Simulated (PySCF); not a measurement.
Cl$_{3}$La, charge +1, doublet, geometry from GFN2-xTB (such geometries of metal compounds can be far from the true shape) (the multiplicity is a formal guess) (core potentials on La).

PySCF was given this input:
```python
from pyscf import gto, scf

mol = gto.Mole()
mol.atom = '''
    La    0.107624   -0.300283   -0.770851
    Cl   -1.965824   -0.743943    0.618337
    Cl    0.203236    2.019036    0.453968
    Cl    1.401731   -0.268260    1.512311
'''
mol.basis = 'def2-sv(p)'
mol.ecp = {'La': 'def2-sv(p)'}
mol.charge = 1
mol.spin = 1
mol.verbose = 3
mol.build()

mf = scf.UHF(mol)
mf.kernel()
mf.analyze()
```

Question: What does this run give for the nuclear repulsion energy, number of basis functions, HOMO energy, <S^2>, total energy?

Answer: 
```json
{
 "nuclear_repulsion_energy": "256.2228 Eh",
 "number_of_basis_functions": "79",
 "HOMO energy": "-15.82 eV",
 "<S^2>": "0.780",
 "total_energy": "-1409.113692 Ha"
}
```

These values belong to the state on which the SCF converged, which isn't shown to be the lowest.
